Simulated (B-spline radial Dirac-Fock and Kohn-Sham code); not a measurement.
## Radiative decay of the M3 hole in At⁴⁺

System: astatine as At⁴⁺ in the configuration [Xe] 4f14 5d10 6s2 6p1.

Method: a relativistic independent-particle model: LDA orbitals of the hole state, radiative multipoles to third order, Auger rates from the Coulomb interaction with a continuum orbital, Dirac-Fock energies. Computed with a B-spline atomic structure program.

| line | multipole | energy (eV) | rate (s⁻¹) | share (%) |
| --- | --- | --- | --- | --- |
| M3-M4 | E1 | 512.7 | 2.08e+11 | 0.163 |
| M3-M5 | E1 | 633.7 | 3.74e+12 | 2.93 |
| M3-N1 | E1 | 2370.5 | 1.93e+13 | 15.1 |
| M3-N2 | E2 | 2510.7 | 5.79e+10 | 0.0454 |
| M3-N3 | E2 | 2657.9 | 4.86e+10 | 0.0381 |
| M3-N4 | E1 | 2884.9 | 9.61e+12 | 7.54 |
| Mγ (M3-N5) | E1 | 2912.3 | 7.37e+13 | 57.8 |
| M3-N6 | E2 | 3210.5 | 1.44e+11 | 0.113 |
| M3-N7 | E2 | 3216.7 | 8.50e+11 | 0.667 |
| M3-O1 | E1 | 3217.8 | 4.49e+12 | 3.52 |
| M3-O4 | E1 | 3376.7 | 1.66e+12 | 1.30 |
| M3-O5 | E1 | 3380.7 | 1.29e+13 | 10.1 |
| M3-P1 | E1 | 3407.2 | 8.75e+11 | 0.686 |

The listed lines hold 100.0 % of the radiative rate. The radiative width is 0.0840 eV in the length form and 0.0833 eV in the velocity form; the two differ because the transition energies are not eigenvalue differences of the potential that gave the orbitals.
